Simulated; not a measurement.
Cost against result

Saddle point of CH7AlN2, singlet (CH₇AlN₂ ([CH3][NH][AlH][NH2]) → CH₄AlN ([CH3][N][AlH]) + NH₃ (still joined by a long Al–N bond); bonds formed: N2–H5; bonds broken: N3–H5; bonds weakened to dative contacts: Al1–N2), PBE0-D4/def2-TZVP structure:

```
atom    x (Å)    y (Å)    z (Å)
 Al1  -0.0614  -0.8371   1.0696
  N2   1.6155  -1.0663   0.1031
  N3  -0.4072   0.3379  -0.1107
  C4  -1.3104   1.3087  -0.6265
  H5   0.9763  -0.2388  -0.4338
  H6  -0.3956  -1.6863   2.3569
  H7   2.4944  -0.7314   0.4761
  H8   1.7938  -1.8838  -0.4659
  H9  -1.6017   1.0828  -1.6631
 H10  -2.2446   1.4024  -0.0552
 H11  -0.8592   2.3119  -0.6503
```

Barriers are electronic and count from the start structure reached by relaxing down the imaginary mode.

Computed with an electronic-structure code (basis: as named in each row); correlated methods freeze the cores. B3LYP uses VWN-RPA correlation. Extrapolation: Hartree–Fock as exp(−7.88 √X), correlation as X^−2.97.

Times are rough, for one single point on 4 threads of a shared host (Arm Neoverse V1).

The estimate by CCSD(T) at an estimated basis limit (MP2 extrapolated from triple and quadruple zeta, plus CCSD(T) − MP2 in triple zeta) is 2.487 eV.

| method | basis | time (s) | barrier (eV) | method less estimate |
| --- | --- | --- | --- | --- |
| HF | STO-3G | under 1 | 4.253 | 1.766 |
| PBE-D4 | STO-3G | under 1 | 2.297 | -0.190 |
| SPW92 | def2-SVP | under 1 | 1.769 | -0.718 |
| B3LYP-D4 | 6-31G | under 1 | 2.234 | -0.253 |
| PBE-D4 | def2-SVP | under 1 | 1.954 | -0.533 |
| PBE0-D4 | def2-SVP | under 1 | 2.226 | -0.262 |
| SPW92 | def2-TZVPP | under 1 | 1.934 | -0.553 |
| PBE-D4 | def2-TZVPP | 2 | 2.107 | -0.380 |
| BLYP-D4 | def2-TZVPP | 2 | 2.231 | -0.256 |
| B3LYP-D4 | def2-TZVPP | 2 | 2.423 | -0.064 |
| BHLYP-D4 | def2-TZVPP | 2 | 2.700 | 0.213 |
| PBE0-D4 | def2-TZVPP | 2 | 2.354 | -0.133 |
| CAM-B3LYP-D4 | def2-TZVPP | 2 | 2.531 | 0.044 |
| CCSD(T) | def2-SVP | 2 | 2.367 | -0.121 |
| r2SCAN-D4 | def2-TZVPP | 3 | 2.317 | -0.170 |
| wB97M-V | def2-SVP | 3 | 2.358 | -0.130 |
| r2SCAN0-D4 | def2-TZVPP | 3 | 2.481 | -0.006 |
| B2PLYP | def2-TZVPP | 4 | 2.428 | -0.059 |
| PBE-QIDH | def2-TZVPP | 4 | 2.468 | -0.019 |
| RPA on PBE | def2-TZVPP | 5 | 2.435 | -0.053 |
| wB97X-V | def2-TZVPP | 6 | 2.563 | 0.076 |
| wB97M-V | def2-TZVPP | 6 | 2.504 | 0.017 |
| B97M-V | def2-TZVPP | 6 | 2.473 | -0.014 |
| MP2 | def2-QZVPP | 15 | 2.407 | -0.080 |
| CCSD(T) | def2-TZVPP | 63 | 2.471 | -0.016 |

All methods are single points on the PBE0-D4 structures.

No T1 diagnostic of these runs exceeds 0.020.

Labels in which every atom is bracketed show which atoms are joined, not bond orders.
